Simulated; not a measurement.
nido-2,3-C2B4H8 (Et for H, site b on B) (C₄H₁₂B₄). Total charge 0; singlet. Geometry PBE-D4/def2-SVP.

```xyz
20

C    -1.080    0.723   -2.154
B     0.089    1.317   -1.353
B    -0.908   -1.078   -0.412
B     0.331    0.161    0.004
B    -1.289    0.665   -0.423
C    -1.595   -0.519   -1.667
H    -1.690    1.326   -2.847
H     0.538    2.437   -1.400
H    -1.294   -1.957    0.320
C     1.177    0.325    1.342
C     1.496   -0.988    2.071
H     0.597    0.994    2.014
H     2.116    0.878    1.126
H     2.062   -0.816    3.009
H     0.571   -1.540    2.338
H     2.106   -1.668    1.439
H    -2.102    1.264    0.235
H    -2.594   -0.853   -1.992
H     1.060    0.449   -1.138
H     0.409   -1.121   -0.512
```

**Question.** Estimate the orbital energies around the gap (eV) with HF/6-31G, LDA (SPW92)/def2-TZVP, r2SCAN-D4/def2-TZVP, PBE0-D4/def2-SVP, ωB97X-V/def2-TZVP.

**Answer.** 
| orbital | HF/6-31G | LDA (SPW92)/def2-TZVP | r2SCAN-D4/def2-TZVP | PBE0-D4/def2-SVP | ωB97X-V/def2-TZVP |
| --- | --- | --- | --- | --- | --- |
| HOMO−13 | -18.66 | -12.50 | -13.03 | -14.14 | -17.00 |
| HOMO−12 | -17.48 | -11.62 | -12.00 | -13.18 | -15.99 |
| HOMO−11 | -16.53 | -10.76 | -11.15 | -12.29 | -15.07 |
| HOMO−10 | -16.18 | -10.66 | -11.01 | -12.14 | -14.88 |
| HOMO−9 | -15.47 | -10.07 | -10.40 | -11.52 | -14.18 |
| HOMO−8 | -14.16 | -9.30 | -9.54 | -10.64 | -13.15 |
| HOMO−7 | -13.87 | -9.01 | -9.24 | -10.30 | -12.81 |
| HOMO−6 | -13.79 | -8.91 | -9.16 | -10.24 | -12.72 |
| HOMO−5 | -13.39 | -8.56 | -8.85 | -9.89 | -12.45 |
| HOMO−4 | -12.83 | -8.30 | -8.54 | -9.55 | -12.04 |
| HOMO−3 | -12.64 | -8.11 | -8.36 | -9.36 | -11.88 |
| HOMO−2 | -12.35 | -7.83 | -8.01 | -8.99 | -11.45 |
| HOMO−1 | -11.41 | -7.71 | -7.91 | -8.94 | -11.25 |
| HOMO | -9.60 | -6.62 | -6.63 | -7.48 | -9.68 |
| LUMO | 3.46 | -1.60 | -1.20 | -0.39 | 1.64 |
| LUMO+1 | 4.21 | -1.04 | -0.49 | 0.25 | 2.19 |
| LUMO+2 | 5.47 | -0.17 | 0.55 | 1.46 | 2.49 |
| LUMO+3 | 6.46 | 0.30 | 1.15 | 2.09 | 2.73 |
| LUMO+4 | 6.83 | 0.67 | 1.49 | 2.55 | 3.25 |
| LUMO+5 | 7.03 | 0.92 | 1.72 | 2.73 | 3.35 |

Time and hardware: 5 timed runs behind this (inputs of 20 atoms) took 13 to 18 s of wall time each (median 17 s), on one NVIDIA H100 GPU, with 2 threads of AMD EPYC 7R13. Among them: wB97X-V/def2-TZVP single point, 15 s; PBE0-D4/def2-SVP single point, 17 s; r2SCAN-D4/def2-TZVP single point, 17 s. Launch command: `dft run in.yaml --threads 2 --pin off --events-out ev --progress --plain --max-ram 32768MiB --backend cuda --devices 0, --max-vram 18GiB`. This isn't a like-for-like benchmark. The hosts and some GPUs were shared with other jobs. The program was a development build.
